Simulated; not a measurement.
`CO[SiH](Cl)Cl` + H₂S → `CO[SiH](S)Cl` + HCl at 500 K and 1 bar (ligand exchange at the Si–Cl bond).

Computed with an electronic-structure code on PBE0-D4/def2-TZVP structures; ΔE is electronic, products minus reactants. CBS: MP2 limit from def2 TZ/QZ plus the TZ coupled-cluster correction, frozen cores. This one scheme is used for every species. Each species was taken in one conformer, which may not be the lowest.

```
        species  CCSD(T)/CBS energy (Eh)  H − E (kJ/mol)  S (J/(mol·K))
`CO[SiH](Cl)Cl`              -1324.41131           189.8          419.8
            H₂S               -398.97279            57.0          224.0
 `CO[SiH](S)Cl`              -1262.98502           215.0          439.3
            HCl               -460.38127            32.5          201.9
```

H − E and S are ideal-gas, rigid-rotor, harmonic terms from PBE0-D4/def2-TZVP, for one conformer and one mirror image of each species. 1 Eh = 2625.50 kJ/mol, R = 8.31446 J/(mol·K).

Problem. By hand: ΔE, ΔH, ΔS and ΔG.

Solution. ΔE = (-1262.98502) + (-460.38127) − (-1324.41131) − (-398.97279) = 0.01781 Eh = 46.8 kJ/mol. Δ(H − E) = 215.0 + 32.5 − 189.8 − 57.0 = 0.7, so ΔH = 47.5 kJ/mol. ΔS = 439.3 + 201.9 − 419.8 − 224.0 = -2.6 J/(mol·K). ΔG = 47.5 − 500 × (-2.6)/1000 = 48.8 kJ/mol.

Problem. By hand: the equilibrium constant, and the temperature at which ΔG would vanish if ΔH and ΔS stayed fixed.

Solution. log₁₀ K = −ΔG/(RT ln 10) = -5.1. ΔH and −TΔS have one sign here, so there is no such temperature.

The number of gas molecules stays the same, so ΔS is small and ΔH decides. A doubt of 5 kJ/mol in ΔE shifts log₁₀ K by 0.5 here. Other conformers and mirror images would add mixing entropy, several J/(mol·K) or more a flexible species. These are equilibria of isolated gas molecules and say nothing of rates. Largest T1 diagnostic: 0.011 (customary marks: 0.02 for closed shells, 0.045 for open ones).

ΔS is within the doubt of such terms, so its sign, and with it that verdict, could turn.

Wall times of runs on species here (2 to 10 atoms): PBE0-D4/def2-TZVP relaxation (4 runs), 0.6 to 57 s each on 2 to 4 threads, plus one NVIDIA H100 GPU for one of the runs; PBE0-D4/def2-TZVP vibrational analysis (4 runs), 1.5 s to 2.3 min each on 2 to 4 threads, plus one NVIDIA H100 GPU for one of the runs. They ran on AMD EPYC 7R13 or Arm Neoverse V1 (where recorded). Some hosts and some GPUs were shared, so the times are rough. The program was a development build.
